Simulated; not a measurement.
**Match the barriers**

Saddle point of CF7Si, doublet (SiF₄ ([F][Si]([F])([F])[F]) + CF₃ ([F][C]([F])[F]) → CF₄ ([F][C]([F])([F])[F]) + SiF₃ ([F][Si]([F])[F]); bonds formed: F1–C6; bonds broken: F1–Si2), PBE0-D4/def2-TZVP structure:

```
atom    x (Å)    y (Å)    z (Å)
  F1  -0.5983  -0.1377   0.1752
 Si2  -0.3738   0.4969  -1.5894
  F3   0.7255  -0.5779  -1.9716
  F4  -1.1147   0.8528  -2.9525
  F5   0.3872   1.8180  -1.1608
  C6   0.1305  -0.5487   1.6446
  F7   0.1382  -1.8422   1.6856
  F8   1.3190  -0.0397   1.6055
  F9  -0.6134  -0.0215   2.5634
```

Basis: def2-TZVPP, with def2-QZVPP for the basis limit; cores frozen in the correlated methods; orbitals are unrestricted. B3LYP uses VWN-RPA correlation. Extrapolation: Hartree–Fock as exp(−7.88 √X), correlation as X^−2.97. Four methods, as single points on the PBE0-D4 structures, gave these electronic barriers from the start structure: 221.7, 257.2, 302.9, 400.2 kJ/mol.

Task: The methods were, in alphabetical order, B3LYP-D4, BLYP-D4, CCSD(T), HF. Which gave which? (Judge from chemistry; the calculation decides.)

Result: The calculation gives: BLYP-D4 221.7; B3LYP-D4 257.2; CCSD(T) 302.9; HF 400.2 kJ/mol. For comparison, CCSD(T) at an estimated basis limit (MP2 extrapolated from triple and quadruple zeta, plus CCSD(T) − MP2 in triple zeta) gives 301.3 kJ/mol.

T1 diagnostic: at most 0.018. ⟨S²⟩ of the unrestricted Hartree–Fock references: 0.75 to 0.80 (a pure state has 0.75). The unrestricted reference is spin-contaminated, which hurts MP2 most.

Radical steps of this kind take place in plasma deposition and etching.

Labels in which every atom is bracketed show which atoms are joined, not bond orders.

For scale, one of the runs: CCSD(T)/def2-TZVPP, 290 basis functions, launched by `dft run in.yaml --threads 4 --pin off --events-out ev --progress --plain --max-ram 66560MiB --backend cuda --devices 0, --max-vram 37GiB`. Hardware: 4 CPU threads of an AMD EPYC 7R13 and a share of one NVIDIA H100, shared host. Wall time 53 s; peak host memory 2.1 GiB.
